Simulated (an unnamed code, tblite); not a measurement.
Removing and adding an electron: Cu(SMe2)(N(SiH3)2) (C₂H₁₂CuNSSi₂). The state is a singlet with charge 0. Geometry: r2SCAN-D4/def2-SVP. The unnamed code, gas phase; energy differences of separate SCF runs; the oxidised species was run as a doublet alone; the reduced species was run as a doublet alone.

```xyz
19

Cu   -0.446   -0.377    0.086
S     0.255   -0.878    2.059
C     0.455    0.737    2.878
C     2.004   -1.327    1.817
H     1.041    1.422    2.248
H     0.940    0.595    3.855
H    -0.553    1.147    3.026
H     2.526   -0.555    1.235
H     2.485   -1.470    2.796
H     2.015   -2.275    1.262
N    -0.990    0.111   -1.592
Si   -0.040    1.360   -2.298
Si   -2.311   -0.740   -2.295
H     0.738    0.933   -3.514
H     0.978    1.849   -1.302
H    -0.837    2.564   -2.718
H    -3.429    0.161   -2.742
H    -2.896   -1.700   -1.299
H    -1.934   -1.556   -3.502
```

The xTB rows come from tblite.

```tsv
level	−HOMO (eV)	vertical IE (eV)	−LUMO (eV)	vertical EA (eV)	HOMO–LUMO gap (eV)	IE − EA (eV)	remarks
GFN2-xTB	8.79	11.70	6.56	3.78	2.23	7.93	–
PBE-D4/def2-SVP	4.59	–	1.10	-0.88	3.49	–	HOMO above zero (-1 doublet)
PBE-D4/def2-TZVP	4.86	7.47	1.50	–	3.36	–	–
PBE0-D4/def2-TZVP	6.04	7.62	0.58	–	5.47	–	–
```

(1) Estimate the rows for GFN1-xTB, r2SCAN-D4/def2-TZVP, PBE0-D4/def2-SVP.

## Answers

(1) 
| level | −HOMO (eV) | vertical IE (eV) | −LUMO (eV) | vertical EA (eV) | HOMO–LUMO gap (eV) | IE − EA (eV) | remarks |
| --- | --- | --- | --- | --- | --- | --- | --- |
| GFN1-xTB | 10.32 | 12.70 | 7.10 | 4.23 | 3.21 | 8.47 | – |
| r2SCAN-D4/def2-TZVP | 5.04 | 7.48 | 1.26 | – | 3.78 | – | – |
| PBE0-D4/def2-SVP | 5.84 | – | 0.15 | -1.08 | 5.68 | – | HOMO above zero (-1 doublet) |

   A HOMO above zero means that the electron is unbound at that level or that self-interaction error raises the level; the energy of removing that electron tells which. Raw xTB energy differences between charge states are shifted by several eV; the methods need an empirical correction for them. Sets without diffuse functions give affinities that are too small. A negative affinity means that the extra electron isn't bound; its size then hangs on the basis.

Wall times with 19 atoms in the input: PBE-D4/def2-SVP single point in the unnamed code (2 runs), 3.4 to 7.5 s each on 4 threads; PBE-D4/def2-TZVP single point in the unnamed code (2 runs), 6.5 to 13 s each on 4 threads; PBE0-D4/def2-SVP single point in the unnamed code (2 runs), 4.8 to 16 s each on 4 threads; r2SCAN-D4/def2-TZVP single point in the unnamed code (2 runs), 15 to 30 s each on 4 threads; PBE0-D4/def2-TZVP single point in the unnamed code (2 runs), 13 to 34 s each on 4 threads. They ran on Arm Neoverse V1. The times give a sense of scale, and aren't a controlled comparison. The hosts were shared with other jobs. The unnamed code was a development build.
